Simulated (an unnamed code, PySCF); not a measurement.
## Lu(HCS2)3 in two programs

Lu(HCS2)3 (singlet in the valence; each metal's 4f electrons, 14 of them, lie in its core potential, out of spins and levels), relaxed with PySCF 2.14.0, RKS PBE0, Lu lcecp-1-SVP with ECP60, S def2-SVP, C def2-SVP, H def2-SVP; non-relativistic Hamiltonian with scalar-relativistic core potentials where named; density fitting; no spin-orbit coupling:

```xyz
13

Lu    0.0000    0.0000    0.0000
S     2.2723   -0.6778    1.3508
S     2.2723    0.6778   -1.3508
C     3.0149    0.0000    0.0000
H     4.1171    0.0000    0.0000
S    -0.5492    2.3068    1.3508
S    -1.7231    1.6290   -1.3508
C    -1.5074    2.6110    0.0000
H    -2.0585    3.5656    0.0000
S    -1.7231   -1.6290    1.3508
S    -0.5492   -2.3068   -1.3508
C    -1.5075   -2.6110    0.0000
H    -2.0586   -3.5655    0.0000
```

There the HOMO–LUMO gap is 4.68 eV. The 4f levels lie in the core potential and are missing.

The same geometry by the unnamed code (PBE, PAW with the 4f shell of lanthanides and the 5f shell of actinides in the valence, a periodic box with 9 Å of vacuum):

```json
{"spin-orbit coupling": "without", "gap (eV)": "2.76", "largest force component (eV/Å)": "0.25"}
```

(1) What does the run with spin-orbit coupling give?

The spin-orbit runs use fully relativistic datasets of their own, so changes of a few hundredths of an eV needn't come from the coupling.

An lcecp potential fixes the number of 4f electrons, so in runs with it no electron can move into or out of that shell.

The two programs differ in functional, so their gaps don't test each other.

## Answers

(1) gap (eV): 2.70, largest force component (eV/Å): 0.25. It took 73 s on 4 threads of Arm Neoverse N1 (shared host), peak memory 4.6 GiB.
